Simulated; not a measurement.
Born–Oppenheimer molecular dynamics of AlFH₆O₃ (11 atoms, charge 0, multiplicity 1). It starts from a rough guess of a transition structure, not a stationary point.

Computed with an electronic-structure code, UKS PBE/STO-3G.

| Property | Result |
| --- | --- |
| ensemble | NVE (velocity Verlet) |
| time step | 0.5 fs |
| steps asked | 150 |
| starting velocities drawn for | 300 K |
| seed | 339486 |

Frames 2.5 fs apart, positions in Å.

Velocities at 0 fs (Å/ps):

```
Al 0.47 -2.71 3.59
H -37.24 -11.89 9.55
O -0.94 1.50 -0.16
O 4.33 3.40 -2.00
H -7.49 -2.41 -18.89
F -2.49 -0.71 -0.63
H -21.74 -8.22 -38.43
O 2.31 2.01 2.80
H 10.09 -1.65 -23.16
H -6.13 -0.01 -18.09
H 6.46 0.29 -5.43
```

```xyz
11
Properties=species:S:1:pos:R:3 time_fs=0 energy_less_start_eV=0.000 T=300
Al -0.616 -0.790 -0.382
H -0.433 1.187 -0.630
O -0.077 -1.480 -1.759
O -1.929 -0.963 0.573
H 1.150 0.507 1.105
F 1.030 -0.678 0.935
H 0.211 1.546 0.022
O 1.094 1.764 0.921
H 0.238 -1.973 -2.498
H -2.579 -1.123 1.236
H 1.910 2.004 0.478
11
Properties=species:S:1:pos:R:3 time_fs=2.5 energy_less_start_eV=-0.289 T=542
Al -0.612 -0.795 -0.370
H -0.522 1.119 -0.598
O -0.081 -1.474 -1.756
O -1.914 -0.954 0.563
H 1.135 0.515 1.039
F 1.020 -0.679 0.931
H 0.182 1.536 -0.057
O 1.093 1.765 0.930
H 0.272 -1.998 -2.579
H -2.635 -1.137 1.240
H 1.994 2.015 0.415
11
Properties=species:S:1:pos:R:3 time_fs=5 energy_less_start_eV=-0.288 T=545
Al -0.600 -0.798 -0.356
H -0.578 0.998 -0.552
O -0.086 -1.468 -1.754
O -1.901 -0.945 0.551
H 1.132 0.538 0.959
F 1.002 -0.678 0.920
H 0.193 1.538 -0.079
O 1.089 1.762 0.935
H 0.266 -1.978 -2.568
H -2.657 -1.153 1.226
H 2.033 1.996 0.364
11
Properties=species:S:1:pos:R:3 time_fs=7.5 energy_less_start_eV=-0.615 T=824
Al -0.581 -0.800 -0.339
H -0.575 0.870 -0.497
O -0.091 -1.462 -1.751
O -1.895 -0.938 0.544
H 1.136 0.530 0.901
F 0.976 -0.675 0.902
H 0.223 1.537 -0.028
O 1.088 1.757 0.928
H 0.234 -1.932 -2.492
H -2.596 -1.164 1.148
H 1.933 1.935 0.384
11
Properties=species:S:1:pos:R:3 time_fs=10 energy_less_start_eV=-1.032 T=1180
Al -0.554 -0.800 -0.320
H -0.508 0.784 -0.446
O -0.102 -1.449 -1.738
O -1.887 -0.930 0.534
H 1.135 0.471 0.897
F 0.944 -0.670 0.878
H 0.267 1.528 0.097
O 1.080 1.748 0.915
H 0.254 -1.972 -2.519
H -2.600 -1.220 1.134
H 1.872 1.894 0.366
11
Properties=species:S:1:pos:R:3 time_fs=12.5 energy_less_start_eV=-0.979 T=1139
Al -0.521 -0.799 -0.301
H -0.404 0.764 -0.414
O -0.113 -1.435 -1.725
O -1.883 -0.921 0.523
H 1.123 0.394 0.951
F 0.910 -0.664 0.851
H 0.305 1.521 0.240
O 1.063 1.732 0.904
H 0.269 -2.018 -2.510
H -2.625 -1.320 1.149
H 1.925 1.895 0.254
11
Properties=species:S:1:pos:R:3 time_fs=15 energy_less_start_eV=-1.289 T=1401
Al -0.486 -0.797 -0.281
H -0.309 0.785 -0.414
O -0.123 -1.424 -1.719
O -1.890 -0.914 0.519
H 1.112 0.379 1.034
F 0.875 -0.661 0.823
H 0.239 1.504 0.261
O 1.058 1.714 0.895
H 0.244 -2.017 -2.384
H -2.545 -1.415 1.089
H 1.875 1.888 0.191
11
Properties=species:S:1:pos:R:3 time_fs=17.5 energy_less_start_eV=-1.531 T=1612
Al -0.450 -0.794 -0.262
H -0.270 0.826 -0.457
O -0.135 -1.409 -1.713
O -1.901 -0.903 0.517
H 1.101 0.464 1.100
F 0.844 -0.663 0.798
H 0.116 1.475 0.180
O 1.066 1.695 0.891
H 0.259 -2.092 -2.284
H -2.429 -1.552 1.015
H 1.723 1.860 0.187
11
Properties=species:S:1:pos:R:3 time_fs=20 energy_less_start_eV=-1.591 T=1661
Al -0.417 -0.791 -0.243
H -0.308 0.884 -0.548
O -0.149 -1.391 -1.710
O -1.912 -0.886 0.514
H 1.088 0.596 1.099
F 0.819 -0.666 0.780
H 0.052 1.440 0.104
O 1.066 1.673 0.896
H 0.308 -2.227 -2.197
H -2.316 -1.771 0.963
H 1.667 1.833 0.090
11
Properties=species:S:1:pos:R:3 time_fs=22.5 energy_less_start_eV=-1.529 T=1611
Al -0.390 -0.789 -0.226
H -0.405 0.963 -0.657
O -0.159 -1.381 -1.720
O -1.931 -0.872 0.515
H 1.092 0.635 1.039
F 0.805 -0.668 0.771
H 0.041 1.398 0.048
O 1.060 1.658 0.903
H 0.312 -2.264 -2.011
H -2.127 -1.920 0.845
H 1.671 1.782 -0.014
11
Properties=species:S:1:pos:R:3 time_fs=25 energy_less_start_eV=-1.744 T=1792
Al -0.373 -0.789 -0.213
H -0.511 1.049 -0.730
O -0.167 -1.376 -1.742
O -1.954 -0.865 0.521
H 1.118 0.515 0.968
F 0.805 -0.667 0.773
H 0.035 1.361 -0.013
O 1.055 1.653 0.899
H 0.297 -2.249 -1.767
H -1.889 -1.922 0.662
H 1.636 1.705 0.027
11
Properties=species:S:1:pos:R:3 time_fs=27.5 energy_less_start_eV=-1.120 T=1261
Al -0.370 -0.787 -0.206
H -0.584 1.113 -0.741
O -0.175 -1.370 -1.770
O -1.975 -0.862 0.528
H 1.143 0.454 0.927
F 0.822 -0.668 0.789
H 0.017 1.351 -0.072
O 1.048 1.646 0.888
H 0.322 -2.292 -1.519
H -1.688 -1.873 0.479
H 1.638 1.655 0.106
```

Of the whole run (75 fs, mean temperature of the second half 1634 K): The conserved energy stayed within 1.2 meV per atom of its start (net change -0.76 meV per atom), so the integration is sound. The kinetic energy rose, since the run started high on the potential surface and went downhill. It ends in pieces (AlFH4O2 + H2O), so much of that is their flight and rotation, not heat. A run of 0.075 ps of so small a system gives no equilibrium averages. The orbitals were unrestricted but ended closed-shell. Limits of this set-up: minimal basis.

Time of the run: 6.1 min on 1 thread of Arm Neoverse V2, on a shared host, peak memory 0.12 GiB.
